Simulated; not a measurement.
Tm, configuration [Xe] 4f13 6s2. Method: scalar-relativistic Kohn-Sham, PBEsol, spin-unpolarised, spherical densities, point nucleus; computed with a radial shooting solver on a logarithmic mesh with Libxc functionals.

Local quantities along the radius. ELF = 1/(1 + alpha^2) is the electron localisation function; alpha = (tau - tau_W)/tau_unif compares the Pauli kinetic energy density with that of the uniform gas. tau is taken from the large components.

r (bohr),ELF,alpha
0.0009955,0.999,0.02357
0.00136,0.999,0.02481
0.001858,0.999,0.02712
0.002518,0.999,0.03096
0.00344,0.999,0.03765
0.0047,0.998,0.04947
0.006421,0.995,0.07179
0.008772,0.986,0.1182
0.01198,0.951,0.2260
0.01637,0.803,0.4959
0.02219,0.477,1.046
0.03031,0.330,1.423
0.04141,0.527,0.9472
0.05657,0.735,0.6003
0.07729,0.637,0.7541
0.1056,0.350,1.364
0.1442,0.537,0.9284
0.1955,0.733,0.6037
0.2671,0.387,1.257
0.3649,0.370,1.304
0.4985,0.712,0.6364
0.681,0.545,0.9145
0.9303,0.340,1.392
1.271,0.524,0.9536
1.723,0.482,1.037
2.353,0.149,2.391
3.215,0.198,2.013
4.392,0.821,0.4674
6,0.957,0.2112
8.197,0.916,0.3020
11.2,0.391,1.249

On this mesh the ELF has minima near r = 0.030, 0.11, 0.31, 0.93, 2.8 bohr, which separate the shells, and maxima near 0.057 (0.74), 0.20 (0.73), 0.50 (0.71), 1.5 (0.56), 6.0 (0.96).

Run time: the calculation behind this took 0.37 s of wall time on one thread of Arm Neoverse V2. The host was shared, so the time is rough.
